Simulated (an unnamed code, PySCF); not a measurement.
Breaking the Al1–H2 bond in AlH6N (SMILES N.[AlH3]) (multiplicity 1 held, fragments rigid). Energies count from the point at 1.597 Å.
Geometry at that point (charge 0, multiplicity 1):
| atom | x (Å) | y (Å) | z (Å) |
|---|---|---|---|
| Al | -0.6463 | -0.1085 | 0.4767 |
| H | 0.0671 | -0.8154 | 1.7178 |
| H | -1.0928 | 1.4142 | 0.6527 |
| H | -1.5252 | -1.0271 | -0.4891 |
| N | 1.0080 | 0.1692 | -0.7435 |
| H | 0.7469 | 0.6228 | -1.6143 |
| H | 1.4448 | -0.7187 | -0.9734 |
| H | 1.7049 | 0.7502 | -0.2863 |

Restricted levels (R-, RO-) in cc, def2 and unpolarised 6-31G sets keep to the state of the molecule at rest. U- levels take the lowest unrestricted solution at each point, which mixes spins at long bonds. Curves can end on different states.

Rows in 3-21G, 6-31G* carry no dispersion term and start afresh at each structure (6-31G* with six Cartesian d functions).

The values were computed with the unnamed code (Gaussian basis) for Hartree–Fock, density functionals and correlated methods; PySCF for 3-21G rows, 6-31G* rows. Each number belongs to the level named beside it.

One of these levels gives 5.857 eV for the energy at R = 5.109 Å. Name it.
(A) R-HF/3-21G
(B) R-wB97X-V/cc-pV(T+d)Z
(C) U-HF/6-31G*
(D) U-r2SCAN/cc-pV(T+d)Z

B, R-wB97X-V/cc-pV(T+d)Z. The others give 6.694 (R-HF/3-21G), 3.118 (U-HF/6-31G*), 3.743 (U-r2SCAN/cc-pV(T+d)Z)

Doubts at one or more of the structures used: a restricted determinant that unrestricted orbitals would lower (R-HF/3-21G, R-wB97X-V/cc-pV(T+d)Z); a spin-contaminated determinant (U-HF/6-31G*, U-r2SCAN/cc-pV(T+d)Z).

The unnamed code is a first-principles code.
